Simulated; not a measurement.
Values are calculated unless marked as measured or tabulated.
All-electron atom: the bohrium ion Bh2+ in [Rn] 5f14 6d4 7s1 (the NIST ground configuration). Code: a radial shooting solver on a logarithmic mesh with Libxc functionals. Model: Dirac Kohn-Sham, PBEsol, spin-unpolarised, spherical densities, point nucleus; open shells fill j = l - 1/2 first. Some entries of the table are withheld. Estimate them.

orbital,occ.,eigenvalue (hartree),<r^2> (bohr^2)
1s1/2,2,-6252.206,(1)
2s1/2,2,-1243.089,0.002347
2p1/2,2,-1202.735,0.001552
2p3/2,4,-893.4487,0.002705
3s1/2,2,-328.7842,0.01542
3p1/2,2,-310.7916,0.01363
3p3/2,4,-236.7609,0.01963
3d3/2,4,-210.7219,0.01444
3d5/2,6,-197.4161,0.01598
4s1/2,2,-91.65533,0.06969
4p1/2,2,-83.28074,0.06831
4p3/2,4,-62.58106,0.09302
4d3/2,4,-50.10370,0.08912
4d5/2,6,-46.62005,0.09631
4f5/2,6,-30.19411,0.08411
4f7/2,8,-29.18984,0.08732
5s1/2,2,-22.96482,0.2753
5p1/2,2,-19.38825,0.2897
5p3/2,4,-13.68630,0.3937
5d3/2,4,-8.63996,0.4570
5d5/2,6,-7.81835,0.4965
6s1/2,2,-4.23620,1.235
6p1/2,2,-3.06747,1.471
6p3/2,4,-2.04260,2.191
5f5/2,6,(2),0.7973
5f7/2,8,(3),0.8424
7s1/2,1,-0.82999,7.425
6d3/2,4,-0.81810,4.238
6d5/2,0,-0.74629,4.793

Answer. 
(1) 1s1/2 <r^2> (bohr^2): 0.0001634
(2) 5f5/2 eigenvalue (hartree): -2.03974
(3) 5f7/2 eigenvalue (hartree): -1.88967

Run time: the run behind this needed 0.22 s of wall time on one thread (processor not recorded).
